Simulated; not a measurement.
Values are calculated unless marked as measured or tabulated.
Species: Ts. Configuration: [Rn] 5f14 6d10 7s2 7p5 (a chosen configuration; the ground configuration is not known).

Code: a radial shooting solver on a logarithmic mesh with Libxc functionals. Model: scalar-relativistic Kohn-Sham, SCAN, spin-polarised, spherical densities, finite nucleus; open shells are filled with parallel spins first (spin-orbit coupling, left out, can overturn this in heavy ions); meta-GGA in the generalised Kohn-Sham scheme; Fermi nuclear charge, rms radius 6.13 fm (estimated from 0.836 A^(1/3) + 0.57 fm).

Energy parts (eV):
part                       energy
total                 -1439392.37
kinetic                1989588.05
electron-nucleus      -3911253.53
Hartree                 502513.05
exchange-correlation    -20239.94

Orbitals (lengths in bohr, moments of r in powers of bohr; <r^-3> diverges for s and p1/2):
orbital,occ.,eigenvalue (eV),<r^-3>,<r^2>
1s up,1,-217479.6,-,0.0001192
1s down,1,-217479.6,-,0.0001192
2s up,1,-45368.26,-,0.001722
2s down,1,-45368.25,-,0.001722
2p up,3,-32881.62,144600,0.001900
2p down,3,-32881.60,144600,0.001900
3s up,1,-12323.97,-,0.01133
3s down,1,-12323.96,-,0.01133
3p up,3,-9008.907,38880,0.01422
3p down,3,-9008.895,38880,0.01422
3d up,5,-7181.275,3162,0.01229
3d down,5,-7181.264,3162,0.01229
4s up,1,-3622.482,-,0.05057
4s down,1,-3622.469,-,0.05057
4p up,3,-2551.666,11520,0.06615
4p down,3,-2551.657,11520,0.06615
4d up,5,-1855.049,890.1,0.07168
4d down,5,-1855.038,890.1,0.07168
4f up,7,-1234.474,208.3,0.06414
4f down,7,-1234.460,208.3,0.06414
5s up,1,-992.3782,-,0.1924
5s down,1,-992.3779,-,0.1925
5p up,3,-633.4040,3387,0.2634
5p down,3,-633.4359,3387,0.2634
5d up,5,-374.2984,236.8,0.3332
5d down,5,-374.3264,236.8,0.3332
5f up,7,-140.9027,43.24,0.4500
5f down,7,-140.8909,43.24,0.4501
6s up,1,-205.1764,-,0.7558
6s down,1,-205.2854,-,0.7569
6p up,3,-103.3208,748.7,1.175
6p down,3,-103.5151,747.5,1.176
6d up,5,-31.5089,36.56,2.074
6d down,5,-31.5574,36.78,2.054
7s up,1,-24.8709,-,4.068
7s down,1,-24.2910,-,3.919
7p up,3,-6.8680,77.81,8.986
7p down,2,-5.9450,75.28,9.467

The highest occupied level is 7p down at -5.945 eV. The density falls to 0.001 e/bohr^3 at r = 4.84 bohr. Spin moment in Bohr magnetons: 1. The spin density at the nucleus is -172.2 e/bohr^3 (1s -2.5, 2s 0.9, 3s 2.0, 4s 3.1, 5s 10.1, 6s 23.9, 7s -209.6).

The run behind this took 0.55 s (wall time) on one thread (processor not recorded).
